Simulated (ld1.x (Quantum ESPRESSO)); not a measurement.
Building the PAW potential for tantalum (PW91, scalar-relativistic).

```json
{"Element": "Ta", "Generator": "ld1.x (Quantum ESPRESSO) 7.5", "Type": "PAW", "Functional": "PW91", "Relativity": "scalar-relativistic", "Frozen core": "[Xe] 4f14", "Valence charge": "5", "Reference configuration": "5d3 6s0 6p0 (charge +2)", "Partial waves": "6s (bound, empty): rcut 1.70, rcutus 2.25 bohr; 6s channel at 0.8 Ry: rcut 1.70, rcutus 2.25 bohr; 6p (bound, empty): rcut 3.65, rcutus 4.05 bohr; 6p channel at 1.5 Ry: rcut 3.65, rcutus 4.05 bohr; 5d (bound): rcut 1.25, rcutus 1.70 bohr; 5d channel at 1 Ry: rcut 1.25, rcutus 1.70 bohr", "Local potential": "all-electron potential smoothed inside 3.50 bohr (lloc = -1)", "Core correction": "Bessel-smoothed model core inside 0.95 bohr", "Augmentation charge": "BESSEL, radius 1.10 bohr"}
```

All-electron outer shells of the reference configuration (PW91, scalar-relativistic, ld1.x):

```tsv
shell	level (eV)	outermost node (bohr)	outermost maximum (bohr)
4f	-40.36	–	0.44
6s	-18.48	1.31	2.58
5d	-18.38	0.65	1.54
6p	-12.62	1.56	3.23
```

**Question.** Does this generation succeed?

**Answer.** No. ld1.x (Quantum ESPRESSO) 7.5 stopped with "new_paw_hamiltonian: negative rho": the spherical valence density built from the smooth waves and the augmentation charge turned negative at some radius.

Timing: the run behind this lasted 0.22 s of wall time on one thread (processor not recorded).
